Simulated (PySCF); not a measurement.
CF₃ (SMILES F[C](F)F), doublet, at a GFN2-xTB geometry. Base run: B3LYP/cc-pVDZ (PySCF).

Geometry (Å):
```xyz
4

F     -0.6197     1.1033    -0.0568
C     -0.0091    -0.0084     0.3089
F     -0.6405    -1.0865    -0.1172
F      1.2663    -0.0112    -0.0319
```
Charge 0, spin multiplicity 2.
Orbitals are unrestricted.
All else is at PySCF's defaults.
Base energy -337.57457 Eh.

Variants of this job, named by their change:

```json
[
 {"change": "base", "ΔE vs base (eV)": "0.00", "<S^2>": "0.752", "SCF cycles": "9", "outcome": "converged"},
 {"change": "charge = -1; multiplicity = 1", "ΔE vs base (eV)": "1.18", "<S^2>": "0.000", "SCF cycles": "8", "outcome": "converged"},
 {"change": "reference = restricted open-shell", "ΔE vs base (eV)": "0.02", "<S^2>": "0.750", "SCF cycles": "8", "outcome": "converged"},
 {"change": "charge = 2; multiplicity = 2; reference = restricted open-shell", "ΔE vs base (eV)": "35.36", "<S^2>": "0.750", "SCF cycles": "11", "outcome": "converged"},
 {"change": "charge = 1; multiplicity = 3; reference = restricted open-shell", "ΔE vs base (eV)": "15.30", "<S^2>": "2.000", "SCF cycles": "11", "outcome": "converged"},
 {"change": "charge = 1; multiplicity = 1", "ΔE vs base (eV)": "10.73", "<S^2>": "0.000", "SCF cycles": "9", "outcome": "converged"},
 {"change": "charge = 1; multiplicity = 3", "ΔE vs base (eV)": "15.22", "<S^2>": "2.006", "SCF cycles": "12", "outcome": "converged"},
 {"change": "charge = 0; multiplicity = 6; reference = restricted open-shell", "ΔE vs base (eV)": "-", "<S^2>": "-", "SCF cycles": "41", "outcome": "not converged"},
 {"change": "charge = 2; multiplicity = 2", "ΔE vs base (eV)": "35.30", "<S^2>": "0.756", "SCF cycles": "12", "outcome": "converged"},
 {"change": "charge = 0; multiplicity = 4; reference = restricted open-shell", "ΔE vs base (eV)": "13.87", "<S^2>": "3.750", "SCF cycles": "11", "outcome": "converged"},
 {"change": "charge = 0; multiplicity = 4", "ΔE vs base (eV)": "13.77", "<S^2>": "3.757", "SCF cycles": "11", "outcome": "converged"},
 {"change": "charge = 0; multiplicity = 6", "ΔE vs base (eV)": "-", "<S^2>": "-", "SCF cycles": "50", "outcome": "not converged"}
]
```

Open shells are given as the SCF converged; they aren't shown to be the lowest states, and a large step between rows can be another state.

All states are at the same geometry, so the differences are vertical. Another spin state of an ion may lie lower. Anions depend strongly on diffuse functions, and one that lies above the neutral species isn't bound at this level. A row whose <S^2> is well above S(S+1) is a mixture of spin states.
